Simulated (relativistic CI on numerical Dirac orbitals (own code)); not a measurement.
## Energy levels of Es³⁺

Computed by Dirac-Coulomb-Breit CI, KLI orbitals optimised for each configuration, a model potential for QED, valence Slater integrals scaled by 0.85 (own radial code, finite nucleus).

Configuration list (outside the closed core [Rn]): 5f¹⁰.

The lowest level is 5f¹⁰ ⁵I8, with 76 % of that term; Hund's rules for 5f¹⁰ give ⁵I with J = 8, in agreement.

```csv
No.,Configuration,Term,J,E (eV),%,Lifetime (s),jj configuration (%)
1,5f¹⁰,⁵I,8,0.0000,76,,5f7/2^4 (81)
2,5f¹⁰,⁵I,7,1.3201,89,2.05e-02,5f5/2^5 5f7/2^5 (88)
3,5f¹⁰,³G,5,1.4397,41,,5f7/2^4 (86)
4,5f¹⁰,⁵I,6,1.7103,53,7.55e-01,5f7/2^4 (45)
5,5f¹⁰,³D,2,1.7446,28,,5f7/2^4 (93)
6,5f¹⁰,⁵F,4,2.3103,27,1.05e+01,5f7/2^4 (60)
7,5f¹⁰,⁵I,5,2.4063,49,6.36e-02,5f5/2^5 5f7/2^5 (74)
8,5f¹⁰,⁵F,4,2.4337,31,1.12e-01,5f5/2^5 5f7/2^5 (48)
9,5f¹⁰,³K,8,2.4602,39,1.65e-02,5f5/2^5 5f7/2^5 (70)
10,5f¹⁰,⁵G,6,2.7601,63,2.70e-02,5f5/2^5 5f7/2^5 (45)
11,5f¹⁰,⁵S,2,2.8251,50,8.72e-02,5f5/2^5 5f7/2^5 (68)
12,5f¹⁰,³G,4,2.9397,29,3.65e-02,5f5/2^5 5f7/2^5 (61)
13,5f¹⁰,⁵F,3,2.9681,66,6.51e-02,5f5/2^5 5f7/2^5 (88)
14,5f¹⁰,³D,1,3.0646,45,3.32e-02,5f5/2^5 5f7/2^5 (93)
15,5f¹⁰,⁵G,5,3.2028,36,3.59e-02,5f5/2^5 5f7/2^5 (71)
16,5f¹⁰,³L,9,3.2988,84,1.39e-01,5f5/2^5 5f7/2^5 (99)
17,5f¹⁰,³K,7,3.4193,55,2.87e-02,5f5/2^5 5f7/2^5 (72)
18,5f¹⁰,³F,2,3.5056,44,6.22e-02,5f5/2^5 5f7/2^5 (58)
19,5f¹⁰,³F,4,3.5943,26,2.35e-02,5f5/2^5 5f7/2^5 (40)
20,5f¹⁰,⁵G,3,3.7565,40,3.48e-02,5f5/2^5 5f7/2^5 (90)
21,5f¹⁰,³H,6,3.7672,55,9.05e-03,5f5/2^4 5f7/2^6 (55)
22,5f¹⁰,³M,10,3.9201,93,2.16e+00,5f5/2^5 5f7/2^5 (92)
23,5f¹⁰,⁵G,5,4.0125,42,1.29e-02,5f5/2^4 5f7/2^6 (49)
24,5f¹⁰,³K,6,4.0754,48,5.92e-02,5f5/2^5 5f7/2^5 (61)
25,5f¹⁰,⁵F,2,4.3299,56,1.49e-02,5f5/2^4 5f7/2^6 (76)
26,5f¹⁰,³D,3,4.3400,31,,5f5/2^5 5f7/2^5 (76)
27,5f¹⁰,¹L,8,4.5171,46,,5f5/2^5 5f7/2^5 (53)
28,5f¹⁰,³I,5,4.5418,37,,5f5/2^5 5f7/2^5 (68)
29,5f¹⁰,³P,0,4.5425,80,,5f5/2^4 5f7/2^6 (47)
30,5f¹⁰,³P,1,4.6255,69,,5f5/2^4 5f7/2^6 (68)
```

Energies count from the lowest computed level; lifetimes are radiative, by E1, M1, E2, M2 decay to levels of this space only; some are left blank where a channel outside the calculation adds to the decay or the decay crosses a small, uncertain gap. Filled j subshells are mostly left out of the jj labels.

The mean weight of the leading LS term, summed over parents, in these 30 levels is 51 %, and that of the leading jj configuration (from the same eigenvectors) 69 %, so jj coupling describes them better and the LS labels are nominal.

One configuration and one scale for all Slater integrals: terms of lower spin can come out thousands of cm⁻¹ low, and their order can be wrong.

LS names give the leading component of a level, which can be under half, so a name can repeat, a term be missing and a line seem to break the LS rules.

Timing: the calculation behind this took 0.52 s (wall time) on one thread (processor not recorded).
